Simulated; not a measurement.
**Molecular dynamics of CH6BNSi**

Input:

```yaml
crystal:
  periodic: [false, false, false]
  atoms:
    - { symbol: Si, position_ang: [0.466129, 1.485254, 0.579676] }
    - { symbol: "N", position_ang: [-0.758682, 0.172121, -0.539532] }
    - { symbol: B, position_ang: [-0.592942, -0.871686, 0.395069] }
    - { symbol: C, position_ang: [0.120261, -1.010556, -0.964409] }
    - { symbol: H, position_ang: [-0.254162, 1.457458, -0.818324] }
    - { symbol: H, position_ang: [-0.388701, 1.731913, 1.785762] }
    - { symbol: H, position_ang: [1.58145, 0.557831, 0.971385] }
    - { symbol: H, position_ang: [-0.971066, -1.193676, 1.475481] }
    - { symbol: H, position_ang: [-0.315724, -1.55946, -1.806684] }
    - { symbol: H, position_ang: [1.196637, -0.820499, -1.075625] }
magnetization:
  spin_polarized: true
basis:
  gaussian: { orbitals: cc-pVDZ }
hamiltonian:
  xc: b3lyp
  dispersion: d4
md:
  timestep: 0.5
  n_steps: 200
  ensemble: nve
  temperature: 100.0
  initial_velocities: maxwell_boltzmann
  seed: 2794
```

Launched with:

```bash
$ dft run input.yaml --threads 2 --pin off --max-ram 3072MiB --backend cpu --events-out ev --progress --plain --runs-dir out
```

It starts at the highest image of a converged band. Of that band: Neighbouring images differ by up to 2.4 eV, so the band resolves the path poorly. A vibrational analysis at the climbing image gives one clearly imaginary mode, 1403i cm⁻¹: a first-order saddle point.

Output, in part (step lines, the closing report, with atoms numbered from 0):

```
md step     0: t =     0.00 fs  T =   100.0 K  F+E_penalty+E_count = -11175.98240471 eV  E_kin = 0.103408 eV  conserved = -11175.87899671 eV  (30 SCF iters)
md step     1: t =     0.50 fs  T =    98.0 K  F+E_penalty+E_count = -11175.98030446 eV  E_kin = 0.101340 eV  conserved = -11175.87896423 eV  (28 SCF iters)
md step     2: t =     1.00 fs  T =    92.5 K  F+E_penalty+E_count = -11175.97451238 eV  E_kin = 0.095639 eV  conserved = -11175.87887358 eV  (29 SCF iters)
md step     3: t =     1.50 fs  T =    84.8 K  F+E_penalty+E_count = -11175.96645356 eV  E_kin = 0.087703 eV  conserved = -11175.87875098 eV  (29 SCF iters)
md step     4: t =     2.00 fs  T =    76.8 K  F+E_penalty+E_count = -11175.95805232 eV  E_kin = 0.079420 eV  conserved = -11175.87863261 eV  (28 SCF iters)
md step     5: t =     2.50 fs  T =    70.2 K  F+E_penalty+E_count = -11175.95116306 eV  E_kin = 0.072610 eV  conserved = -11175.87855318 eV  (29 SCF iters)
md step     6: t =     3.00 fs  T =    66.2 K  F+E_penalty+E_count = -11175.94703506 eV  E_kin = 0.068503 eV  conserved = -11175.87853188 eV  (29 SCF iters)
md step     7: t =     3.50 fs  T =    65.2 K  F+E_penalty+E_count = -11175.94601494 eV  E_kin = 0.067450 eV  conserved = -11175.87856540 eV  (28 SCF iters)
[... lines left out ...]
Total energy: -11177.01200008 eV, -410.7476149523 hartree
Atom 0 at     0.493301     1.600239     0.578467 Å, force    -0.775494    -2.401842    -0.995254 eV/Å
Atom 1 at    -0.653489     0.289272    -0.611843 Å, force     0.183881     1.198830     2.588951 eV/Å
Atom 2 at    -0.447681    -1.112678     0.482439 Å, force     2.974549     2.191439     1.398002 eV/Å
Atom 3 at     0.082026    -0.985537    -0.967025 Å, force    -3.344330    -1.085289    -0.645479 eV/Å
Atom 4 at    -1.712758     0.265667    -0.545452 Å, force     1.560343    -0.108314    -0.777764 eV/Å
Atom 5 at    -0.537315     2.018264     1.637945 Å, force    -0.430959    -0.104827    -0.198827 eV/Å
Atom 6 at     0.540671    -0.632996     1.349290 Å, force    -0.682645    -0.059369    -0.918175 eV/Å
Atom 7 at    -1.256063    -1.574378     1.220734 Å, force    -0.707032    -0.164830    -0.572976 eV/Å
Atom 8 at    -0.619978    -1.462699    -1.698371 Å, force     0.923332    -0.156341     0.072065 eV/Å
Atom 9 at     1.112858    -0.985587    -1.299468 Å, force     0.298354     0.690542     0.049456 eV/Å
Dipole moment:    -0.221698     0.187086    -0.234813 e Å
```

The steps, from the saved trajectory:

| time (fs) | T (K) | potential energy less start (eV) | conserved less start (meV/atom) |
| --- | --- | --- | --- |
| 0.0 | 100 | 0.000 | 0.00 |
| 3.0 | 66 | 0.035 | 0.05 |
| 6.0 | 82 | 0.019 | 0.04 |
| 9.0 | 215 | -0.118 | 0.08 |
| 12.0 | 506 | -0.422 | -0.27 |
| 15.0 | 799 | -0.726 | -0.36 |
| 18.0 | 786 | -0.709 | 0.09 |
| 21.0 | 1202 | -1.142 | -0.17 |
| 24.0 | 1439 | -1.383 | 0.15 |
| 27.0 | 1154 | -1.091 | -0.12 |
| 30.0 | 770 | -0.692 | 0.06 |
| 33.0 | 849 | -0.779 | -0.43 |
| 36.0 | 937 | -0.870 | -0.44 |
| 39.0 | 1055 | -0.987 | 0.08 |
| 42.0 | 1508 | -1.460 | -0.44 |
| 45.0 | 1314 | -1.255 | 0.04 |
| 48.0 | 1103 | -1.037 | 0.02 |
| 51.0 | 1162 | -1.099 | -0.06 |
| 54.0 | 1341 | -1.280 | 0.33 |
| 57.0 | 1759 | -1.719 | -0.31 |
| 60.0 | 1542 | -1.492 | -0.04 |
| 63.0 | 1237 | -1.178 | -0.20 |
| 66.0 | 968 | -0.902 | -0.45 |
| 69.0 | 661 | -0.578 | 0.20 |
| 72.0 | 1381 | -1.330 | -0.56 |
| 75.0 | 1903 | -1.871 | -0.68 |
| 78.0 | 1850 | -1.810 | -0.03 |
| 81.0 | 1791 | -1.754 | -0.52 |
| 84.0 | 1112 | -1.048 | -0.11 |
| 87.0 | 909 | -0.836 | 0.05 |
| 90.0 | 1110 | -1.046 | -0.22 |
| 93.0 | 1080 | -1.011 | 0.19 |
| 96.0 | 1083 | -1.019 | -0.16 |
| 99.0 | 914 | -0.841 | 0.03 |

All steps were run. The conserved energy stayed within 0.68 meV per atom of its start (net change -0.33 meV per atom), so the integration is sound. The system heated up, since it started high on the potential surface and ran downhill. A run of 0.1 ps of so small a system gives no equilibrium averages. The orbitals stay closed-shell, which can raise the energy where a bond breaks towards radicals; this wasn't checked here.

The step under study would form N2–H5 and break Si1–H5. These pairs go: N2–H5 1.41 → 1.06 Å, Si1–H5 1.57 → 2.81 Å. In the last frame they stand as after the step (other bonds may differ from the relaxed reactants and products). Also parted: Si1–H7 1.50 → 2.36 Å. Also joined: B3–H7 2.67 → 1.40 Å. It ends as one piece, CH6BNSi. Pairs count as bonded within 1.25 times the sum of covalent radii (0.12 Å more for H–H).

Last frame:

```xyz
10
Properties=species:S:1:pos:R:3
Si 0.493 1.600 0.579
N -0.653 0.289 -0.612
B -0.448 -1.113 0.482
C 0.082 -0.986 -0.967
H -1.713 0.266 -0.545
H -0.537 2.018 1.638
H 0.541 -0.633 1.349
H -1.256 -1.574 1.221
H -0.620 -1.463 -1.698
H 1.113 -0.986 -1.300
```

Run time: 7.6 min on 2 threads of Intel(R) Xeon(R) Platinum 8488C (Sapphire Rapids), with other jobs on the host, peak memory 0.27 GiB.
